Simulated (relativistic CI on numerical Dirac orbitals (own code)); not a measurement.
Hyperfine structure of Pa XXXVI, mass number 231

Computed by Dirac-Coulomb-Breit CI, orbitals from a KLI potential per configuration, model QED, unscaled Slater integrals (own radial code, finite nucleus).

Configuration list (outside the closed core [Ar] 3d10): 4s2.4p6.4d10.4f10, 4s2.4p6.4d9.4f11, 4s2.4p6.4d10.4f9.5s, 4s2.4p6.4d8.4f12, 4s2.4p6.4d10.4f8.5s2, 4s2.4p5.4d10.4f11, 4s.4p6.4d10.4f11, 4s2.4p4.4d10.4f12, 4s2.4p6.4d10.4f9.6s, 4p6.4d10.4f12, 4s.4p6.4d9.4f12, 4s.4p5.4d10.4f12, 4p6.4d10.4f11.5s. Levels of other configurations are missing.

Nuclear spin I = 3/2, μ = 1.99 μN, Q = -1.72 b (tables of Stone and Pyykkö). The electronic factors are computed for point nuclear moments, without core polarisation or the Bohr-Weisskopf and QED corrections.

```tsv
Level	E (cm⁻¹)	A (MHz)	B (MHz)
4s2.4p6.4d10.4f10 5I_8	0.0	6947	-4130
4s2.4p6.4d10.4f10 5I_7	79514.5	7661	-5660
4s2.4p6.4d10.4f10 5G_6	126880.8	6473	658
4s2.4p6.4d10.4f10 5F_3	132613.6	5786	2820
4s2.4p6.4d10.4f10 3D_1	133815.1	18380	2620
```

Levels with J = 0, under 50 % of one LS term, or S terms without an open s electron are left out. Small factors come from cancelling terms and can be off by tens of per cent or more.

At this charge energies of transitions that change n are usually good to better than 1 %, and those within a shell (Δn = 0) to a few per cent. Terms inside the open d or f shell come out 10 to 20 % too wide with unscaled integrals.

Give the hyperfine levels of 4s2.4p6.4d10.4f10 5I_8 relative to its centre of gravity.

With K = F(F + 1) − I(I + 1) − J(J + 1), E = AK/2 + B[¾K(K + 1) − I(I + 1)J(J + 1)]/[2I(2I − 1)J(2J − 1)]: F = 13/2: -95250, F = 15/2: -40700, F = 17/2: 18790, F = 19/2: 82330 MHz.

LS names give the leading component of a level, which can be under half, so a name can repeat, a term be missing and a line seem to break the LS rules.

The run behind this took 2.5 s of wall time on one thread (processor not recorded).
